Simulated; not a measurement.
Species: Md II. Configuration: [Xe] 4f14 5d10 5f13 6s1 6p6 7s1 6f1 (not the ground configuration).

All-electron calculation, scalar-relativistic Kohn-Sham, revPBE, spin-unpolarised, spherical densities, point nucleus. Program: a radial shooting solver on a logarithmic mesh with Libxc functionals.

Energy parts (eV):
part                       energy
total                  -970135.37
kinetic                1199797.11
electron-nucleus      -2509051.40
Hartree                 354400.28
exchange-correlation    -15281.36

Orbitals (lengths in bohr, moments of r in powers of bohr):
orbital  occ.  eigenvalue (eV)   <1/r>      <r>      <r^2>       <r^4>
1s          2        -146714.0   148.2  0.01176  0.0001975   1.158e-07
2s          2        -28478.84   34.91  0.04937   0.002916  0.00001510
2p          6        -22711.59   27.27  0.04751   0.002774  0.00001547
3s          2        -7407.535   12.70   0.1278    0.01875   0.0005322
3p          6        -5842.438   10.60   0.1346    0.02106   0.0006938
3d         10        -4692.719   9.712   0.1231    0.01770   0.0005441
4s          2        -1996.518   5.563   0.2743    0.08490     0.01027
4p          6        -1488.293   4.740   0.3003     0.1023     0.01517
4d         10        -1050.086   4.273   0.3102     0.1105     0.01859
4f         14        -609.7413   3.933   0.2995     0.1041     0.01866
5s          2        -472.6419   2.578   0.5553     0.3447      0.1656
5p          6        -309.6012   2.175   0.6322     0.4486      0.2858
5d         10        -158.9826   1.829   0.7293     0.6039      0.5474
6s          1         -78.9698   1.093    1.217      1.654       3.933
6p          6         -41.2085  0.8383    1.540      2.667       10.66
5f         13         -22.4264   1.271    1.047      1.335       3.731
7s          1         -14.1687  0.4067    3.090      10.68       168.0
6f          1          -2.5100  0.1367    8.428      79.27        9292

The highest occupied level is 6f at -2.510 eV. Summed over all electrons, <r^2> = 138.1 bohr^2, which gives a Langevin (diamagnetic) susceptibility term of -109 x 10^-6 cm^3/mol. The density falls to 0.001 e/bohr^3 at r = 4.25 bohr.

Cost: the run behind this took 0.33 s of wall time on one thread (processor not recorded).
